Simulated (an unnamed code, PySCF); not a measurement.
Molecule: CH3BFO, net charge 0, doublet state. It need not be the lowest isomer of its formula. 
Structure (B3LYP-D3(BJ)/def2-TZVP (unnamed code) minimum search):
```xyz
7

B      0.8706     0.0741    -0.5469
F      1.3337     0.5754     0.5946
O     -0.3754    -0.3452    -0.7356
C     -1.3966    -0.3106     0.2827
H     -1.0102     0.1009     1.2143
H     -2.2165     0.3038    -0.0847
H     -1.7469    -1.3288     0.4416
```
Charge 0, spin multiplicity 2.

Wanted: atomisation energy (electronic, to ground-state atoms), in kcal/mol. Valence correlation only, unless marked. UHF or UKS for open shells. No spin-orbit coupling. No relativistic terms. The coupled-cluster limit lacks core correlation, which all-electron functionals hold. CBS marks a two-point X^-3 extrapolation of the correlation energy; Hartree-Fock from the larger set.

```json
[
 {"level": "HF-D3(BJ)/def2-TZVPD", "program": "PySCF + dftd3", "atomisation energy (kcal/mol)": "515.3"},
 {"level": "HF-D4/def2-TZVPD", "program": "PySCF + dftd4", "atomisation energy (kcal/mol)": "504.7"},
 {"level": "SVWN5/def2-TZVPD", "program": "unnamed code", "atomisation energy (kcal/mol)": "…"},
 {"level": "revPBE-D3(BJ)/def2-TZVPD", "program": "unnamed code + dftd3", "atomisation energy (kcal/mol)": "665.2"},
 {"level": "r2SCAN-D3(BJ)/def2-TZVPD", "program": "unnamed code + dftd3", "atomisation energy (kcal/mol)": "…"},
 {"level": "PBE0/def2-TZVP", "program": "unnamed code", "atomisation energy (kcal/mol)": "669.0"},
 {"level": "BHLYP-D3(BJ)/def2-TZVPD", "program": "unnamed code + dftd3", "atomisation energy (kcal/mol)": "644.2"},
 {"level": "BHLYP-D4/def2-TZVPD", "program": "unnamed code + dftd4", "atomisation energy (kcal/mol)": "643.7"},
 {"level": "TPSSh-D4/def2-TZVPD", "program": "PySCF + dftd4", "atomisation energy (kcal/mol)": "…"},
 {"level": "M06-2X/def2-TZVPD", "program": "PySCF", "atomisation energy (kcal/mol)": "…"},
 {"level": "HSE06/def2-TZVPD", "program": "unnamed code", "atomisation energy (kcal/mol)": "669.6"},
 {"level": "CAM-B3LYP-D3(BJ)/def2-TZVPD", "program": "unnamed code + dftd3", "atomisation energy (kcal/mol)": "673.5"},
 {"level": "CCSD/cc-pVDZ", "program": "unnamed code", "atomisation energy (kcal/mol)": "603.7"},
 {"level": "CCSD/cc-pVTZ", "program": "unnamed code", "atomisation energy (kcal/mol)": "639.0"},
 {"level": "CCSD(T)/CBS(cc-pVTZ,cc-pVQZ)", "program": "unnamed code", "atomisation energy (kcal/mol)": "665.6"}
]
```

### Question
Complete the blanks.

### Answer

- SVWN5/def2-TZVPD, atomisation energy (kcal/mol): 776.4
- r2SCAN-D3(BJ)/def2-TZVPD, atomisation energy (kcal/mol): 675.4
- TPSSh-D4/def2-TZVPD, atomisation energy (kcal/mol): 667.5
- M06-2X/def2-TZVPD, atomisation energy (kcal/mol): 674.5
